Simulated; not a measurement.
Reactions of `CCO[SiH2]N`.

Gas-phase electronic energies from the program, PBE0-D4/def2-TZVP geometries. CCSD(T)/CBS adds triple-zeta CCSD(T) − MP2 to the extrapolated MP2 energy (def2 sets, frozen cores). This one scheme is used for every species. DFT in def2-TZVPP. B3LYP here is the variant with VWN-RPA as its local correlation; programs differ in this. Triplets are unrestricted, without spin–orbit coupling. One conformer a species, not always the lowest.

```tsv
reaction	B3LYP-D4 (eV)	ωB97X-V (eV)	CCSD(T)/CBS(def2) (eV)
`CCO[SiH2]N` + `[AlH2][SH]` → `N[SiH2][S][AlH2]` + `CCO`	0.42	0.40	0.38
`CCO[SiH2]N` + `[SiH3]S` → `N[SiH2]S[SiH3]` + `CCO`	0.42	0.41	0.39
`CCO[SiH2]N` + H₂ → `CO[SiH2]N` + CH₄	-0.60	-0.57	-0.56
`CCO[SiH2]N` + `BN` → `NB[SiH2]N` + `CCO`	1.48	1.45	1.46
`CCO[SiH2]N` → `CC(O)N[SiH3]`	1.53	1.48	1.53
`CCO[SiH2]N` + `N[SiH](O)O` → `N[SiH2]O[SiH](N)O` + `CCO`	-0.21	-0.20	-0.19
`CCO[SiH2]N` → `NCOC[SiH3]`	2.75	2.71	2.84
`CCO[SiH2]N` → `[CH2]` (triplet) + `CO[SiH2]N`	4.56	4.76	4.65
```

Largest T1 diagnostic: 0.013, for `NB[SiH2]N`.

Wall times of runs on species here: PBE0-D4/def2-TZVP vibrational analysis (10 runs), 0.15 s to 3.6 min each. They ran on 2 threads of various AMD EPYC and Arm Neoverse processors (where recorded). Some shared hosts; development build.
